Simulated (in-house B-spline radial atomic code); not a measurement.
## Ionising Fm5+ with different functionals

Computed with an all-electron radial atomic-structure program (B-spline basis): scalar-relativistic (spin-free X2C) Hamiltonian, Fermi nucleus of rms radius 5.88517 fm, spin-polarised at highest spin, spherical fractional occupations for the functionals, and exact exchange of hybrids averaged over the configuration. The ionisation energy is the difference of two self-consistent energies, [Rn] 5f9 → [Rn] 5f8, without Breit or QED terms; ε is the level of the shell that loses the electron (its least bound occupied spin orbital). There is no spin-orbit coupling in this Hamiltonian.

| method | rung | ΔSCF (eV) | -ε(5f) (eV) |
| --- | --- | --- | --- |
| PBE0 | global hybrid | ? | ? |
| B3LYP | global hybrid | 76.10 | 69.28 |
| TPSSh | global hybrid | 76.05 | 68.07 |
| BHandHLYP | global hybrid | 75.25 | 71.98 |
| r2SCAN0 | global hybrid | 75.48 | 69.33 |
| B97-1 | global hybrid | 76.12 | 69.41 |
| HSE06 | range-separated hybrid | 75.93 | 69.30 |
| wB97X | range-separated hybrid | ? | ? |
| CAM-B3LYP | range-separated hybrid | 76.00 | 71.21 |
| LC-wPBE | range-separated hybrid | 76.22 | 72.51 |

Question: What does wB97X give?

Answer: ΔSCF 75.88 eV, and -ε(5f) = 72.19 eV.

Question: What does PBE0 give?

Answer: ΔSCF 76.01 eV, and -ε(5f) = 69.79 eV.

Question: Among the functionals, which spreads more, the ΔSCF values or the orbital energies?

Answer: The orbital energies: ΔSCF values span about 0.97 eV and the orbital energies 4.44 eV; here energy differences depend much less on the functional than eigenvalues do.

Question: How do they compare with the NIST value?

Answer: NIST lists 74 eV ± 2 (tabulated theory, ground level to ground level). Errors run from +1.25 to +2.22 eV; all lie within about twice that uncertainty, so the table can't rank the methods.

Timing: 10 timed runs behind this took 0.74 to 4.8 s of wall time each (median 0.99 s), on one thread (processor not recorded).
